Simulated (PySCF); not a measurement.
Zero-point energy (kcal/mol) of eight halogen compounds: PBE-D3(BJ) beside B3LYP-D3(BJ), computed with PySCF for isolated molecules in the bases named; differences from unrounded values. The eight are the first of their class met in an unordered collection, after screening for sound electronic states; none was chosen by its value. Each level has its own optimised geometry.

| molecule | basis | B3LYP-D3(BJ) | PBE-D3(BJ) | difference |
|---|---|---|---|---|
| 2-chlorobuta-1,3-diene (C4H5Cl), SMILES C=CC(=C)Cl | def2-SVP | 47.62 | 46.30 | -1.33 |
| 1,1,2,2-tetrafluoroethane (C2H2F4), SMILES FC(F)C(F)F | def2-SVP | 28.93 | 27.94 | -0.99 |
| C4H6ClF, SMILES F[C@H](Cl)CC=C | def2-SVP | 57.77 | 56.13 | -1.64 |
| C₄H₆ClF, SMILES F[C@]1(C[C@H]1Cl)C | def2-SVP | 57.55 | 56.00 | -1.55 |
| selenium hexafluoride (F6Se), SMILES F[Se](F)(F)(F)(F)F | def2-SVP | 10.76 | 10.24 | -0.51 |
| C4H2BrCl, SMILES C#C/C=C(/Cl)Br | def2-SVP | 26.65 | 25.82 | -0.83 |
| 1-chloro-1,3-difluorobuta-1,2-diene (C4H3ClF2), SMILES C(C)(=C=C(Cl)F)F | def2-SVP | 37.79 | 36.70 | -1.09 |
| C₄H₄ClF, SMILES C=C=C(F)CCl | def2-SVP | 42.56 | 41.30 | -1.27 |

PBE-D3(BJ) lies below B3LYP-D3(BJ) in 8 and above it in 0 of the eight; the mean signed difference is -1.15 and the largest -1.64 kcal/mol.
